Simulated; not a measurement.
Species: Mc31+. Configuration: [Hg] 5f(5/2: 4, 7/2: 0) (not the ground configuration). All-electron calculation, Dirac Kohn-Sham, PBE, spin-unpolarised, spherical densities, finite nucleus; Fermi nuclear charge, rms radius 6.1 fm (estimated from 0.836 A^(1/3) + 0.57 fm). Program: a radial shooting solver on a logarithmic mesh with Libxc functionals.

X-ray form factor f0, the Fourier transform of the density (f0(0) = 84):

| sin(theta)/lambda (1/angstrom) | f0 (electrons) |
|---|---|
| 0.05 | 83.813 |
| 0.1 | 83.258 |
| 0.15 | 82.348 |
| 0.2 | 81.107 |
| 0.25 | 79.566 |
| 0.3 | 77.761 |
| 0.4 | 73.529 |
| 0.5 | 68.762 |
| 0.6 | 63.801 |
| 0.8 | 54.355 |
| 1 | 46.503 |
| 1.25 | 39.159 |
| 1.5 | 33.789 |
| 2 | 25.911 |

Time and hardware: the run behind this took 0.22 s of wall time on one thread (processor not recorded).
